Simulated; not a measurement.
Polarisabilities and homonuclear dispersion coefficients (atomic units). Calculated with a radial shooting solver on a logarithmic mesh with Libxc functionals: scalar-relativistic Kohn-Sham, LDA (Slater exchange, Perdew-Wang correlation), spin-polarised, spherical densities, finite nucleus; open shells are filled with parallel spins first (spin-orbit coupling, left out, can overturn this in heavy ions); Fermi nuclear charge, rms radius of each element as measured or else 0.836 A^(1/3) + 0.57 fm. Response by self-consistent Sternheimer equations with the Hartree and adiabatic LDA kernel, the relativistic mass of each level held fixed and spin-orbit coupling left out. For heavy and open-shell atoms this level of theory can miss by tens of per cent. "Uncoupled" leaves out the induced potential. Quadrupole and octupole values are given only where no p, d or f shell is open.

| species | configuration | alpha1 (bohr^3) | alpha1, uncoupled | alpha2 (bohr^5) | alpha3 (bohr^7) | C6 | C8 | recommended alpha1 |
|---|---|---|---|---|---|---|---|---|
| Nd+ | [Xe] 4f4 6s1 | 83.98 | 149.4 | - | - | 771.5 | - | - |
| Nd | [Xe] 4f4 6s2 | 188.8 | 417.5 | - | - | 3125 | - | 208 +/- 20 |
| Fm3+ | [Rn] 5f11 | 6.892 | 15.17 | - | - | 48.50 | - | - |
| Zn | [Ar] 3d10 4s2 | 36.16 | 64.09 | 294.5 | 4495 | 257.5 | 11710 | 38.67 +/- 0.3 |

Recommended values: Schwerdtfeger and Nagle, table of static dipole polarisabilities (2023 update), measured or computed.

Timing: 4 timed runs behind this took 0.82 to 2.2 s of wall time each, on one thread (processor not recorded).
